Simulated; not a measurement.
Results of a calculation; reference values are marked as such.
All-electron atom: neutral radium in [Xe] 4f14 5d10 6s1 6p6 7s2 7p1 (not the ground configuration). Code: a radial shooting solver on a logarithmic mesh with Libxc functionals. Model: scalar-relativistic Kohn-Sham, HCTH/407, spin-polarised, spherical densities, finite nucleus; open shells are filled with parallel spins first (spin-orbit coupling, left out, can overturn this in heavy ions); Fermi nuclear charge, rms radius 5.7211 fm.

Normalised radial functions P(r) = r R(r), r in bohr:

r,6s up,6s down,7s down
0.002129,0.0865,0.0863,0.0315
0.002955,0.1011,0.1008,0.0368
0.004102,0.1130,0.1127,0.0411
0.005695,0.1178,0.1175,0.0429
0.007969,0.1086,0.1083,0.0395
0.01106,0.0776,0.0773,0.0282
0.01536,0.0187,0.0186,0.0068
0.02132,-0.0645,-0.0643,-0.0235
0.02959,-0.1472,-0.1468,-0.0536
0.04141,-0.1764,-0.1759,-0.0642
0.05749,-0.0898,-0.0896,-0.0326
0.0798,0.1035,0.1033,0.0378
0.1108,0.2493,0.2486,0.0907
0.155,0.1181,0.1178,0.0424
0.2152,-0.2323,-0.2317,-0.0851
0.2987,-0.3210,-0.3201,-0.1153
0.4147,0.1237,0.1237,0.0491
0.5757,0.5189,0.5173,0.1858
0.8056,0.1408,0.1388,0.0272
1.118,-0.6422,-0.6416,-0.2468
1.552,-0.9439,-0.9380,-0.2294
2.155,-0.6208,-0.6241,0.1355
2.992,-0.2103,-0.2183,0.4912
4.186,-0.0341,-0.0361,0.5352
5.811,-0.0024,-0.0026,0.3343
8.067,-0.0001,-0.0001,0.1670
11.2,0.0000,0.0000,0.0269
15.55,0.0000,0.0000,0.0009

6s up: eigenvalue -41.483 eV, 5 radial nodes at r = 0.0166, 0.0678, 0.174, 0.386, 0.855 bohr, <r> = 1.64 bohr, 90 % of the charge inside 2.32 bohr. 6s down (empty): eigenvalue -40.336 eV, 5 radial nodes at r = 0.0166, 0.0678, 0.174, 0.386, 0.855 bohr, <r> = 1.64 bohr, 90 % of the charge inside 2.34 bohr. 7s down: eigenvalue -4.659 eV, 6 radial nodes at r = 0.0166, 0.0678, 0.174, 0.384, 0.831, 1.94 bohr, <r> = 4.35 bohr, 90 % of the charge inside 6.55 bohr.

The run behind this took 0.46 s of wall time on one thread (processor not recorded).
